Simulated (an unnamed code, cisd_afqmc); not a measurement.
System: AsO, charge 0, doublet. AsO (SMILES [As]=O, doublet).
B3LYP-D3(BJ)/def2-TZVP minimum from the unnamed code:
```xyz
2

As     0.0000     0.0000    -0.3173
O      0.0000     0.0000     1.3089
```
Charge 0, spin multiplicity 2.

Atomisation energy term by term, kcal/mol (programs: unnamed code, cisd_afqmc). UHF or UKS for unpaired electrons; spin-orbit terms are left out. Cores are frozen in correlated methods (noble-gas shells, and filled d and f shells in the p block). No relativity. AFQMC/CISD: phaseless, guided by CISD from CCSD amplitudes; bars are statistical, one sigma. Outlying blocks are dropped, and bars are widened where a walk drifts. Over all cases where full CI ran beside it in this data, AFQMC minus full CI had a median of +0.1 mEh and passed +0.4 mEh in a tenth of the cases. CBS(X,Y): correlation extrapolated as X^-3, Hartree-Fock from the larger set (Q,5: extrapolated as (X+1)exp(-9√X)). A bracket is a step between two methods taken in the basis named. The UHF reference of AsO (O=[As], doublet) is spin-contaminated (<S^2> up to 0.47 over the pure value in the sets run). The determinant of AsO (O=[As], doublet) is a saddle point of the SCF energy; a lower one exists, which strains HF and MP2.

```
term                                                basis  kcal/mol
-----------------------  --------------------------------  --------
Hartree-Fock                         CBS(cc-pVQZ,cc-pV5Z)     26.13
CCSD correlation                     CBS(cc-pVQZ,cc-pV5Z)     78.13
(T)                                  CBS(cc-pVQZ,cc-pV5Z)     10.08
CCSDT(Q) - CCSD(T)                                cc-pVQZ      0.89
CCSDTQ - CCSDT(Q)                                 cc-pVDZ     -0.69
minus zero-point energy  B3LYP-D3(BJ)/def2-TZVP, harmonic     -1.43
sum: D0                                                       113.1
```

The step beyond CCSD(T) by other levels: CCSDTQ in cc-pVDZ 2.46; AFQMC/CISD in cc-pVDZ 1.33 ± 0.26; CCSDT(Q) in cc-pVDZ 3.15; CCSDT(Q) in cc-pVTZ 0.98 kcal/mol.
